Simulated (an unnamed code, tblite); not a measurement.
Forces on the cluster W₂C₂ at its PBE0-D4/def2-TZVP geometry. The state is a singlet with charge 0.

In the def2 sets W takes a core potential; there is no spin–orbit coupling. The xTB rows come from tblite. The restricted singlet is unstable towards broken spin symmetry in Hartree–Fock (as tested in another run); at PBE-D4/def2-TZVP this wasn't settled. Another isomer (quintet) lies 1.10 eV lower at PBE0-D4/def2-TZVP; other spin states weren't run for this one.

GFN1-xTB (tblite), largest force 37.75 eV/Å:

```xyz
4
positions Å, forces eV/Å
W    -0.121   -1.193    0.154    1.634  -31.391  -16.903
W    -0.306    0.577    1.514   -4.118   26.793   26.279
C     0.299   -0.131   -1.352    0.933    3.162   -3.055
C     0.129    0.747   -0.317    1.550    1.437   -6.321
```

GFN2-xTB (tblite), largest force 18.34 eV/Å:

```
W 0.076 -17.417 -5.760
W -2.165 12.280 13.254
C 0.604 4.056 -1.327
C 1.486 1.080 -6.167
```

PBE-D4/def2-TZVP (unnamed code), largest force 1.57 eV/Å:

```
W -0.083 -1.562 -0.157
W 0.017 0.774 0.213
C 0.183 -0.323 -0.852
C -0.117 1.111 0.796
```

Wall times with 4 atoms in the input: PBE-D4/def2-TZVP single point in the unnamed code, 2.2 s on 4 threads, on Arm Neoverse V1. Each time covers all that its run computed. The hosts were shared, so the times are rough. The unnamed code was a development build.
